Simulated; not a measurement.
A search over several starts for the lowest SCF solution of AlMe3 (C₃H₉Al) at the given spin, in a small basis.

```yaml
crystal:
  periodic: [false, false, false]
  atoms:
    - {symbol: Al, position_ang: [-0.000260, 0.000415, -0.009458]}
    - {symbol: C, position_ang: [1.973042, -0.021517, -0.015608]}
    - {symbol: H, position_ang: [2.410818, -1.039970, -0.059671]}
    - {symbol: H, position_ang: [2.374804, 0.474889, 0.895734]}
    - {symbol: H, position_ang: [2.378156, 0.557465, -0.874637]}
    - {symbol: C, position_ang: [-0.968312, 1.719846, -0.005414]}
    - {symbol: H, position_ang: [-1.580499, 1.823257, 0.918115]}
    - {symbol: H, position_ang: [-1.689633, 1.775768, -0.850224]}
    - {symbol: H, position_ang: [-0.307362, 2.608727, -0.067212]}
    - {symbol: C, position_ang: [-1.005055, -1.697878, 0.011560]}
    - {symbol: H, position_ang: [-2.106728, -1.570010, -0.016058]}
    - {symbol: H, position_ang: [-0.760084, -2.289009, 0.921929]}
    - {symbol: H, position_ang: [-0.718885, -2.342002, -0.849045]}
basis:
  gaussian: {orbitals: def2-SVP, initial_orbitals: start.molden}
hamiltonian: {xc: pbe0, dispersion: d4}
output: {orbitals: {seedname: orbitals}}
```

The file start.molden holds the orbitals of an earlier run on this structure, at another level or in another basis.

```sh
$ dft run in.yaml --threads 4 --pin off --events-out ev --progress --plain --max-ram 3916MiB
```

Shortened log:

```
Functional definition: PBE0
1222 factors; their error is unknown
mean field evaluation 1: about -9843.5292 eV, gradient 5.2e0 eV
mean field evaluation 2: about -9843.5846 eV, gradient 5.6e-2 eV
mean field evaluation 4: about -9843.6784 eV, gradient 7.9e-5 eV
mean field evaluation 8: about -9843.5694 eV, gradient 2.3e0 eV
mean field evaluation 16: about -9843.6784 eV, gradient 2.9e-4 eV
mean field -9843.67844437 eV, -361.7485105455 hartree, gradient 7.5e-5 eV, S^2 0.000000; 1 other end points of the search recorded, 0 dependent functions left out
reference -9843.67847439 eV, -361.7485116489 hartree; 20, 20 occupied and 85, 85 virtual orbitals, 1222 factors
Total energy: -9843.84884592 eV, -361.7547726873 hartree
```

Run time 1.4 s (4 threads of Arm Neoverse V1 on a shared host).
